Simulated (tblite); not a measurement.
Compound: C6H6OP2.
Cartesian coordinates in Å at the GFN2-xTB level; atoms count from 1:
```
atom  x, y, z in Å
C1     2.7665    0.6751   -0.1305
C2     1.8348   -0.4718   -0.4075
O3     2.2190   -1.5435   -0.8321
C4     0.3965   -0.2786   -0.1513
P5    -0.4725   -1.7441   -0.5669
C6    -2.1148   -1.3138   -0.2003
C7    -2.6127   -0.1264    0.2985
C8    -1.8793    1.0013    0.6138
P9    -0.1706    1.2472    0.4737
H10    2.6973    0.9622    0.9173
H11    2.4843    1.5330   -0.7385
H12    3.7875    0.3831   -0.3622
H13   -2.8333   -2.1014   -0.3951
H14   -3.6843   -0.0708    0.4592
H15   -2.4228    1.8565    0.9999
```

Computed values, GFN2-xTB/tblite, gas phase, harmonic and unscaled. This tight-binding method is rough: wavenumbers can miss measured ones by several per cent, in bad cases by 10 to 20. One conformer, not necessarily the lowest.

Harmonic wavenumbers (cm⁻¹): 37.8, 83.4, 127.0, 169.7, 185.4, 277.1, 279.4, 384.4, 387.7, 468.8, 489.8, 574.8, 613.3, 699.9, 725.0, 811.7, 832.3, 837.2, 923.1, 938.8, 985.8, 996.3, 1072.6, 1145.7, 1223.4, 1228.6, 1317.0, 1363.9, 1422.9, 1439.5, 1452.6, 1473.7, 1693.0, 3013.7, 3014.7, 3019.2, 3030.5, 3039.2, 3052.9.

A = 2018, B = 1087, C = 709.4 MHz; mass 155.989 u (most abundant isotopes); point group Cs, symmetry number 1.

Q: What is the zero-point energy?

A: ½Σν̃ = 22416 cm⁻¹ = 64.09 kcal/mol.

Q: Give the ideal-gas entropy at 273.15 K and 1 bar in the rigid-rotor, harmonic-oscillator model (classical rotation).

A: Translation 40.63, rotation 29.45, vibration 23.94: S = 94.0 cal/(mol K).

Q: And Cp and H(273.15 K) − H(0)?

A: Cp = 33.19 cal/(mol K), of which vibrations give 25.25 (their classical limit is 39 R = 77.5); H(273.15 K) − H(0) = 5.64 kcal/mol without the zero-point energy, 3.47 from vibrations.

Q: Blend soft modes into free rotors: weight 1/[1 + (100 cm⁻¹/ν̃)⁴] for the oscillator and the rest for a rotor with moment μB/(μ + B), μ = h/(8π²ν), B = 10⁻⁴⁴ kg m². What vibrational entropy results?

A: 21.98 cal/(mol K) in place of 23.94, which changes −T·S at 273.15 K by +0.54 kcal/mol.

Q: What must be added to the electronic energy to get the Gibbs energy at 273.15 K and 1 bar?

A: ZPE + [H(273.15 K) − H(0)] − T·S = 64.09 + 5.64 − 25.68 = 44.05 kcal/mol.

Hindered rotation and anharmonicity are outside this model. Other conformers, if any are populated, would add a mixing term that is left out.

Hardware: one thread of an Arm Neoverse V1, no GPU, shared host with 32 logical CPUs at a one-minute load of 16. Cost: 0.61 s of wall time. The figure is for the frequency step alone.
